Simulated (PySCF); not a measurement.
Al(Cl)(F)(SeH) (AlClFHSe), SMILES [Al]([SeH])([F])[Cl]. Atoms are numbered in the order given.

```xyz
5

Al    -0.4400     0.6305     0.0000
Cl     0.9149     2.2201     0.0000
F     -2.0665     0.9632     0.0000
Se     0.2903    -1.5460     0.0000
H     -1.1026    -2.0399     0.0000
```
Charge 0, spin multiplicity 1.

Coordinates come from a B3LYP-D3(BJ)/def2-SVP optimisation. The values are those of a single conformer.

The numbers are results of PBE0/def2-TZVPD in PySCF, not measurements.

ESP charges are fitted to the potential on shells at 1.4 to 2.0 van der Waals radii. Atomic charges (e):

```
atom  meta-Löwdin  ESP fit    IAO
----  -----------  -------  -----
Al1          1.01     0.66   1.10
Cl2         -0.32    -0.20  -0.35
F3          -0.55    -0.35  -0.57
Se4         -0.24    -0.26  -0.26
H5           0.10     0.14   0.09
```
